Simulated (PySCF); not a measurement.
Species: C₅H₁₀OSi.
SMILES with atom numbers: `[CH3:1][O:2][C@@H:3]1[CH:4]=[CH:5][CH2:6][SiH2:7]1` (hydrogens: H8, H9, H10 on C1; H11 on C3; H12 on C4; H13 on C5; H14, H15 on C6; H16, H17 on Si7)

The same species was optimised twice, with GFN2-xTB and with PBE0-D3(BJ)/def2-SVP (PySCF), and the same property calculations (PySCF, gas phase) were run on both structures.

```
     coordinate  GFN2-xTB  PBE0-D3(BJ)/def2-SVP  change
      C4=C5 (Å)     1.322                 1.340  +0.018
      O2–C3 (Å)     1.427                 1.409  -0.018
     C6–Si7 (Å)     1.907                 1.900  -0.007
      C5–C6 (Å)     1.500                 1.506  +0.006
      C1–O2 (Å)     1.396                 1.390  -0.006
     C3–Si7 (Å)     1.928                 1.932  +0.004
      C3–C4 (Å)     1.502                 1.503  +0.001
  C3–Si7–C6 (°)      93.0                  95.4    +2.4
  C4–C3–Si7 (°)     103.7                 101.7    -2.0
  C5–C6–Si7 (°)     104.2                 102.5    -1.7
  O2–C3–Si7 (°)     114.4                 115.6    +1.2
   C3–C4–C5 (°)     118.9                 119.8    +0.9
   O2–C3–C4 (°)     108.9                 109.4    +0.5
   C4–C5–C6 (°)     119.3                 119.8    +0.5
   C1–O2–C3 (°)     113.0                 113.2    +0.2
C1–O2–C3–C4 (°)      -169                  -171      -2
```

Rotational constants: A = 3956, B = 1683, C = 1263 MHz (GFN2-xTB) against A = 4003, B = 1664, C = 1256 MHz (PBE0-D3(BJ)/def2-SVP). Point groups within 0.08 Å: C1 and C1.

On the GFN2-xTB structure: lowest singlet, TDDFT (eV) 6.30 [wB97X-D/def2-SVPD]; isotropic polarisability (au) 87.5 [wB97X-D/def2-SVPD]; HOMO (eV) -8.70 [wB97X-D/def2-SVPD]; LUMO (eV) 2.09 [wB97X-D/def2-SVPD]; dipole (D) 1.17 [wB97X-D/def2-SVPD].

What do these properties become on the PBE0-D3(BJ)/def2-SVP structure?

| property | level | on GFN2-xTB | on PBE0-D3(BJ)/def2-SVP | change |
| --- | --- | --- | --- | --- |
| lowest singlet, TDDFT (eV) | wB97X-D/def2-SVPD | 6.30 | 6.22 | -0.08 |
| isotropic polarisability (au) | wB97X-D/def2-SVPD | 87.5 | 89.1 | +1.6 |
| HOMO (eV) | wB97X-D/def2-SVPD | -8.70 | -8.73 | -0.03 |
| LUMO (eV) | wB97X-D/def2-SVPD | 2.09 | 1.95 | -0.14 |
| dipole (D) | wB97X-D/def2-SVPD | 1.17 | 1.07 | -0.10 |
| energy, GFN2-xTB geometry as zero (kcal/mol) | wB97X-D/def2-SVPD | 0.0 | -1.4 | -1.4 |

The heavy atoms differ by 0.023 Å rms after alignment. Among bonds between heavy atoms O2–C3 and C4=C5 change most and about equally (-0.018 to +0.018 Å). Changes are differences of the printed values. Neither structure is proved a minimum here.

Note: wB97X-D ran without an empirical dispersion term, which enters the total energy and its gradient alone.

Wall-clock times with 17 atoms in the input: PBE0-D3(BJ)/def2-SVP geometry optimisation, 56 s; TDDFT wB97X-D/def2-SVPD (2 runs), 59 s to 2.9 min each. They ran on one thread of Arm Neoverse V2. Each time covers all that its run computed. The hosts were shared with other jobs.
